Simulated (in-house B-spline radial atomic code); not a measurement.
Inner levels of flerovium as electrons are removed. A shift is the extra binding of the orbital against the neutral atom ([Rn] 5f14 6d10 7s2 7p2). The density at the nucleus is averaged over the nuclear charge. Computed with a radial B-spline atomic code at the basis-set limit: Dirac-Hartree-Fock, average of the configuration, finite nuclei.

For ions that NIST doesn't list, the configuration is carried over from the isoelectronic series.

```tsv
ion	configuration	shift of 1s1/2 (eV)	radius of 1s1/2 (bohr)	Σ<r²> (bohr²)	change of density at nucleus (bohr⁻³)
Fl99+	[Ne] 3s2 3p3	11075.3	0.0094782	0.075714	-558996
Fl100+	[Ne] 3s2 3p2	?	?	?	?
Fl101+	[Ne] 3s2 3p1	11828.9	0.0094755	0.049908	-644914
Fl102+	[Ne] 3s2	12209.6	0.0094741	0.037259	-688862
Fl103+	[Ne] 3s1	?	?	?	?
Fl104+	[He] 2s2 2p6	12997.3	0.0094723	0.015162	-2.22533e+06
Fl105+	[He] 2s2 2p5	13900.6	0.0094668	0.013171	-2.37856e+06
Fl106+	[He] 2s2 2p4	14810.8	0.0094612	0.011219	-2.53463e+06
Fl107+	[He] 2s2 2p3	15727.9	0.0094556	0.0093033	-2.6936e+06
Fl108+	[He] 2s2 2p2	16651.9	0.0094499	0.0074243	-2.85551e+06
Fl109+	[He] 2s2 2p1	?	?	?	?
Fl110+	[He] 2s2	18520.9	0.0094382	0.0037725	-3.18844e+06
Fl111+	[He] 2s1	19452.1	0.0094374	0.0020046	-6.07955e+06
Fl112+	1s2	20389.1	0.0094317	0.00026101	-9.0138e+06
Fl113+	1s1	23235.6	0.009381	0.0001291	-2.16187e+07
```

Task: Fill in the row of Fl100+.

Result: shift of 1s1/2 (eV): 11450.9; radius of 1s1/2 (bohr): 0.0094768; Σ<r²> (bohr²): 0.062726; change of density at nucleus (bohr⁻³): -601628.

Task: Fill in the row of Fl103+.

Result: shift of 1s1/2 (eV): 12602.3; radius of 1s1/2 (bohr): 0.0094733; Σ<r²> (bohr²): 0.026149; change of density at nucleus (bohr⁻³): -1.45214e+06.

Task: Fill in the row of Fl109+.

Result: shift of 1s1/2 (eV): 17582.9; radius of 1s1/2 (bohr): 0.0094441; Σ<r²> (bohr²): 0.0055809; change of density at nucleus (bohr⁻³): -3.02044e+06.

Run times: 16 timed runs behind this took 0.05 to 2.2 s of wall time each (median 0.34 s), on one thread (processor not recorded).
